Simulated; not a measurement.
Species: No82+. Configuration: [Ar] 3d2 (the NIST ground configuration). Calculated with a radial shooting solver on a logarithmic mesh with Libxc functionals: Dirac Kohn-Sham, BLYP, spin-unpolarised, spherical densities, finite nucleus; open shells fill j = l - 1/2 first; Fermi nuclear charge, rms radius 5.9 fm (estimated from 0.836 A^(1/3) + 0.57 fm).

Radial electron density D(r) = 4 pi r^2 rho(r):

```
   r/bohr * D(r) (the largest magnitude, 187, reaches the edge; | marks zero)
 0.001106 |            *
 0.001395 |                *
 0.001759 |                     *
 0.002218 |                          *
 0.002797 |                                *
 0.003528 |                                      *
 0.004449 |                                           *
  0.00561 |                                               *
 0.007075 |                                                *
 0.008923 |                                               *
  0.01125 |                                            *
  0.01419 |                                         *
   0.0179 |                                          *
  0.02257 |                                              *
  0.02846 |                                                    *
   0.0359 |                                                      *
  0.04527 |                                               *
  0.05709 |                                  *
  0.07142 |                           *
  0.09007 |                           *
   0.1136 |                            *
   0.1433 |                    *
   0.1807 |        *
   0.2278 | *
   0.2873 *
   0.3624 *
    0.457 *
```

D(r) has 3 maxima, at r = 0.00713, 0.0339, 0.106 bohr, and minima at 0.0159, 0.0774 bohr, inside which lie 2.16, 10.91 electrons.

Cost: the calculation behind this took 0.07 s (wall time) on one thread (processor not recorded).
